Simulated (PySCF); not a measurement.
# Core-level binding energies of Cu(CNMe)(SiH3)

Species: Cu(CNMe)(SiH3), C2H6CuNSi (singlet state).
Bonds: Cu1–C2, Cu1–Si8, C2–N3, N3–C4. Hydrogens: H5, H6, H7 on C4; H9, H10, H11 on Si8.

Method: delta-SCF UKS SCAN, pcX-2 on the ionised atom (unc-x2c-TZVPall on a metal), pcseg-1 elsewhere, spin-free X2C in PySCF. Binding energies are ΔSCF values: E(core-ionised, relaxed orbitals) − E(ground state) at a fixed geometry, referred to the vacuum level.

Question: Give the core binding energies atom by atom.

Answer: 
```
atom(s)   bonded to     level  binding energy (eV)  2p1/2 (eV)  count
    Cu1    C and Si  Cu 2p3/2               937.85      958.50      1
     N3         2 C      N 1s               406.95           –      1
     C4   N and 3 H      C 1s               293.88           –      1
    Si8  3 H and Cu  Si 2p3/2               104.65      105.27      1
    Si8  3 H and Cu     Si 1s              1844.40           –      1
```

Question: Express the binding energy of Si 1s of Si8 in atomic units and per mole.

Answer: 1844.40 eV = 67.7805 Eh = 177958 kJ/mol.

Question: Which photon wavelength matches the Si 1s of Si8 threshold?

Answer: λ = hc/E = 12398.42 eV Å / 1844.40 eV = 6.722 Å.

The list is incomplete; no value stands for C 1s of C2 (hole states with ⟨S²⟩ of 1 or more are left out). 2p3/2 and 2p1/2 are the ΔSCF energy of one spin-free 2p hole plus the eigenvalues of a spin–orbit and ligand-field matrix of the shell. 2p1/2 minus 2p3/2 (ligand field included): Cu 20.65 eV, Si 0.62 eV. Satellites of the metal's 2p lines aren't described. Geometry: PBE0-D3(BJ)/def2-SVP; no solvent, vibrations or thermal averaging. Metal 2p energies of this one-determinant scheme are less reliable than its 1s energies.

The run took 28 s wall on AMD EPYC 9R45, one thread (shared host), and the process peaked at 0.64 GiB of memory.
